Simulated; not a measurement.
The same substitution along the group Mg, Zn, Cd.

Program: an electronic-structure code. Geometries: PBE0-D4/def2-TZVP. ΔE: electronic, gas phase. CCSD(T)/CBS adds triple-zeta CCSD(T) − MP2 to the extrapolated MP2 energy (def2 sets, frozen cores). DFT in def2-TZVPP. def2 core potentials past Kr. For Cd, Ga, Mg outer-core shells are correlated without core-valence functions, which leaves a few kJ/mol of doubt a bond. Scalar relativity is left out up to krypton. One conformer a species, not always the lowest.

```csv
reaction,CCSD(T)/CBS(def2) (eV)
`C[CH2][Mg][F]` + `[OH][Ga]([F])[SH]` → `C[O][Ga]([F])[SH]` + `[CH3][Mg][F]`,?
`C[CH2][Zn][F]` + `[OH][Ga]([F])[SH]` → `C[O][Ga]([F])[SH]` + `[CH3][Zn][F]`,0.44
`C[CH2][Cd][F]` + `[OH][Ga]([F])[SH]` → `C[O][Ga]([F])[SH]` + `[CH3][Cd][F]`,0.47
```

Question: Fill in the missing values. (Best estimate.)

Answer: Computed: `C[CH2][Mg][F]` + `[OH][Ga]([F])[SH]` → `C[O][Ga]([F])[SH]` + `[CH3][Mg][F]`: +0.39 eV.

Largest T1 diagnostic: 0.016, for `[CH3][Zn][F]`.

Wall-clock times of runs on species here: PBE0-D4/def2-TZVP vibrational analysis (7 runs), 12 s to 1.8 min each. They ran on 2 to 4 threads of various AMD EPYC, Arm Neoverse and Intel Xeon processors (where recorded), plus one NVIDIA H100 GPU for one of the runs. Some shared hosts and GPUs; development build.
